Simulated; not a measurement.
Reactions of C$_{3}$H$_{7}$FO (`COC(C)F`).

Isolated molecules relaxed with PBE0-D4/def2-TZVP; ΔE leaves out vibrations. CCSD(T)/CBS is the MP2 limit (def2-TZVPP, def2-QZVPP) plus CCSD(T) − MP2 in def2-TZVPP, frozen cores. This one scheme is used for every species. Elements past krypton have def2 core potentials. For Br, Ge, Se, Sn outer-core shells are correlated without core-valence functions, which leaves a few kJ/mol of doubt a bond. Scalar relativity is left out up to krypton. One conformer a species, not always the lowest.

```csv
reaction,HF/CBS(def2) (kJ/mol),CCSD(T)/CBS(def2) (kJ/mol)
`COC(C)F` + HBr → `CC(F)Br` + CH₃OH,37,25
`COC(C)F` + `COC=N` → `COC(C)=N` + `COCF`,1,3
`COC(C)F` + `C=N` → `C=NC(F)OC` + CH₄,5,6
`COC(C)F` + CH₃OH → `COC(C)OC` + H–F,22,-1
`COC(C)F` + H₂S → `CC(F)S` + CH₃OH,35,21
`COC(C)F` + `O[SiH]` → `CO[SiH]` + `CC(O)F`,6,8
`COC(C)F` + `N[CH2][SnH3]` → `CN[CH2][SnH3]` + `COCF`,48,51
`COC(C)F` + `C[O][Ge][SH]` → `C[O][Ge][S]C` + `CC(O)F`,-19,-33
`COC(C)F` + H₂Se → `COC(F)[SeH]` + CH₄,44,31
```

Largest T1 diagnostic: 0.016, for `O[SiH]`.

Wall-clock times of runs on species here: CCSD(T)/def2-TZVPP single point (23 runs), 0.25 s to 6.1 min each. They ran on 2 to 4 threads of various AMD EPYC, Arm Neoverse and Intel Xeon processors (where recorded), plus one NVIDIA H100 GPU for one of the runs. Some shared hosts and GPUs; development build.
